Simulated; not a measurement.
Reactions of `C[Si](O)(O)S`.

Isolated molecules relaxed with PBE0-D4/def2-TZVP; ΔE leaves out vibrations. CBS: MP2 limit from def2 TZ/QZ plus the TZ coupled-cluster correction, frozen cores. This one scheme is used for every species. DFT in def2-TZVPP. B3LYP here is the variant with VWN-RPA as its local correlation; programs differ in this. Each species was taken in one conformer, which may not be the lowest. Close contacts that the SMILES don't draw, and that count in the energies: S···Al 2.50 Å in `C[Si](O)([AlH2])S`.

```csv
reaction,PBE0-D4 (kJ/mol),r2SCAN-D4 (kJ/mol),B3LYP-D4 (kJ/mol),ωB97M-V (kJ/mol),CCSD(T)/CBS(def2) (kJ/mol)
`C[Si](O)(O)S` + H–F → `C[Si](O)(O)F` + H₂S,-87,-98,-100,-100,-95
`C[Si](O)(O)S` + NH₃ → `C[Si](N)(O)S` + H₂O,48,54,51,51,48
`C[Si](O)(O)S` + `[AlH3]` → `C[Si](O)([AlH2])S` + H₂O,86,97,108,110,105
`C[Si](O)(O)S` + `C[SiH](O)O` → `C[SiH](O)O[Si](C)(O)O` + H₂S,-59,-64,-72,-67,-68
`C[Si](O)(O)S` + HCl → `C[Si](O)(S)Cl` + H₂O,-5,0,1,0,-2
`C[Si](O)(O)S` + H₂O → `C[Si](O)(O)O` + H₂S,-41,-49,-51,-52,-48
`C[Si](O)(O)S` + H₂O → `O[Si](O)(O)S` + CH₄,-107,-115,-115,-113,-110
`C[Si](O)(O)S` → `OO` + `C[Si]S`,715,731,706,718,731
`C[Si](O)(O)S` + H₂ → `C[SiH](O)O` + H₂S,54,58,50,51,51
`C[Si](O)(O)S` + H–F → `C[Si](O)(F)S` + H₂O,-37,-41,-40,-40,-39
```

Largest T1 diagnostic: 0.014, for `C[Si]S`.

Wall-clock times of runs on species here: PBE0-D4/def2-TZVP vibrational analysis (18 runs), 0.15 s to 3.7 min each. They ran on 2 to 4 threads of various AMD EPYC, Arm Neoverse and Intel Xeon processors (where recorded), plus one NVIDIA H100 GPU for one of the runs. Some shared hosts and GPUs; development build.
